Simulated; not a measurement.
`COC(=O)C(F)(F)F` + acetaldehyde → `O=CCC(=O)C(F)(F)F` + CH₃OH at 298.15 K and 1 bar (formal exchange of groups at a C–O bond).

Calculated with an electronic-structure code (gas phase, PBE0-D4/def2-TZVP geometries, no zero-point term in ΔE). CBS: MP2 limit from def2 TZ/QZ plus the TZ coupled-cluster correction, frozen cores. This one scheme is used for every species. Each species was taken in one conformer, which may not be the lowest.

```csv
species,CCSD(T)/CBS energy (Eh),H − E (kJ/mol),S (J/(mol·K))
`COC(=O)C(F)(F)F`,-565.67592,200.3,374.5
`CC=O`,-153.66816,158.5,262.1
`O=CCC(=O)C(F)(F)F`,-603.70470,212.2,396.2
CH₃OH,-115.61712,146.3,238.2
```

H − E and S are ideal-gas, rigid-rotor, harmonic terms from PBE0-D4/def2-TZVP, for one conformer and one mirror image of each species. 1 Eh = 2625.50 kJ/mol, R = 8.31446 J/(mol·K).

Question: By hand: ΔE, ΔH, ΔS and ΔG.

Answer: ΔE = (-603.70470) + (-115.61712) − (-565.67592) − (-153.66816) = 0.02226 Eh = 58.4 kJ/mol. Δ(H − E) = 212.2 + 146.3 − 200.3 − 158.5 = -0.3, so ΔH = 58.1 kJ/mol. ΔS = 396.2 + 238.2 − 374.5 − 262.1 = -2.2 J/(mol·K). ΔG = 58.1 − 298.15 × (-2.2)/1000 = 58.8 kJ/mol.

Question: By hand: the equilibrium constant, and the temperature at which ΔG would vanish if ΔH and ΔS stayed fixed.

Answer: log₁₀ K = −ΔG/(RT ln 10) = -10.3. ΔH and −TΔS have one sign here, so there is no such temperature. One of them is within its doubt of zero, so this could turn.

The number of gas molecules stays the same, so ΔS is small and ΔH decides. A doubt of 5 kJ/mol in ΔE shifts log₁₀ K by 0.9 here. Other conformers and mirror images would add mixing entropy, several J/(mol·K) or more a flexible species. Modes under 60 cm⁻¹, often nearly free rotors, make the harmonic entropy too high. These are equilibria of isolated gas molecules and say nothing of rates. Largest T1 diagnostic: 0.014 (customary marks: 0.02 for closed shells, 0.045 for open ones).

Wall times of runs on species here (6 to 12 atoms): PBE0-D4/def2-TZVP relaxation (4 runs), 6 to 22 s each on 2 to 4 threads, plus one NVIDIA H100 GPU for 2 of the runs; PBE0-D4/def2-TZVP vibrational analysis (4 runs), 21 s to 2 min each on 2 to 4 threads, plus one NVIDIA H100 GPU for 2 of the runs. They ran on AMD EPYC 7R13 or Arm Neoverse V1 (where recorded). Some hosts and some GPUs were shared, so the times are rough. The program was a development build.
